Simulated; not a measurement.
Born–Oppenheimer molecular dynamics of CH7Al2ClFNSi (14 atoms, charge 0, multiplicity 1). It goes on from the last frame of an earlier run, with new velocities.

Theory: RKS B3LYP-D4/STO-3G.

```yaml
ensemble: NVT, Langevin thermostat
time_step: 2 fs
steps_asked: 40
set_temperature: 50 K
friction: 0.02 /fs
seed: 286070
```

First frame:

```xyz
14
Properties=species:S:1:pos:R:3
C 0.648 -1.399 -1.489
Si -0.415 -0.291 -0.389
N 0.072 -0.100 1.340
Al -0.634 0.629 2.716
Al 0.065 1.767 -1.394
F 0.740 1.867 -2.921
Cl 0.747 3.386 -0.125
H 1.365 -1.944 -0.867
H 0.040 -2.163 -1.971
H 1.183 -0.775 -2.179
H -1.724 -0.751 -0.398
H 0.734 -0.877 1.537
H -2.079 1.202 2.540
H 0.178 0.326 3.958
```

Problem. What does the run give?

Solution. All steps were run.

| Property | Result |
| --- | --- |
| steps done | 40 |
| time covered | 80 fs |
| mean temperature over the second half | 125 K |
| spread of the potential energy over the second half | 2.1 meV per atom |
| mean potential energy of the second half above the start | -42.6 meV per atom |

The mean temperature of the second half is 150 % above the set value. A step of 2 fs is long for free X–H stretches (periods near 10 fs) and can bias their spread and the temperature. A run of 0.08 ps of so small a system gives no equilibrium averages. Limits of this set-up: minimal basis.

Problem. What happens to the structure?

Solution. The same pairs are bonded in the first frame and the last. Pairs count as bonded within 1.25 times the sum of covalent radii (0.12 Å more for H–H). Another seed would give other details.

Problem. How do temperature and energy run in time?

Solution. 
```tsv
time (fs)	T (K)	potential energy less start (eV)
0.0	46	0.000
4.0	151	-0.199
8.0	220	-0.335
12.0	190	-0.300
16.0	235	-0.443
20.0	189	-0.393
24.0	175	-0.416
28.0	163	-0.460
32.0	123	-0.396
36.0	119	-0.461
40.0	136	-0.524
44.0	150	-0.567
48.0	149	-0.596
52.0	132	-0.586
56.0	134	-0.616
60.0	154	-0.667
64.0	104	-0.594
68.0	111	-0.615
72.0	113	-0.613
76.0	91	-0.572
80.0	115	-0.623
```

Time of the run: 2.4 min on 1 thread of Arm Neoverse V1, on a shared host, peak memory 0.13 GiB.
